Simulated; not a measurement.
All-electron atom: the protactinium ion Pa3+ in [Rn] 5f2. Calculated with a radial shooting solver on a logarithmic mesh with Libxc functionals: non-relativistic Kohn-Sham, PBE, spin-polarised, spherical densities, point nucleus; open shells are filled with parallel spins first (spin-orbit coupling, left out, can overturn this in heavy ions); relativity is left out, which matters for an element this heavy.

Normalised radial functions P(r) = r R(r), r in bohr:

| r | 6p up |
|---|---|
| 0.001151 | 0.0010 |
| 0.001801 | 0.0023 |
| 0.002796 | 0.0053 |
| 0.004342 | 0.0119 |
| 0.006795 | 0.0261 |
| 0.01055 | 0.0527 |
| 0.01638 | 0.0956 |
| 0.02564 | 0.1450 |
| 0.03982 | 0.1503 |
| 0.06182 | 0.0333 |
| 0.09676 | -0.1782 |
| 0.1502 | -0.1566 |
| 0.2333 | 0.2203 |
| 0.3651 | 0.1815 |
| 0.5669 | -0.4061 |
| 0.8803 | -0.1540 |
| 1.378 | 0.7327 |
| 2.139 | 0.7490 |
| 3.322 | 0.2357 |
| 5.199 | 0.0191 |

6p up: eigenvalue -43.070 eV, 4 radial nodes at r = 0.0665, 0.184, 0.419, 0.949 bohr, <r> = 1.89 bohr, 90 % of the charge inside 2.69 bohr.

Timing: the calculation behind this took 0.27 s (wall time) on one thread (processor not recorded).
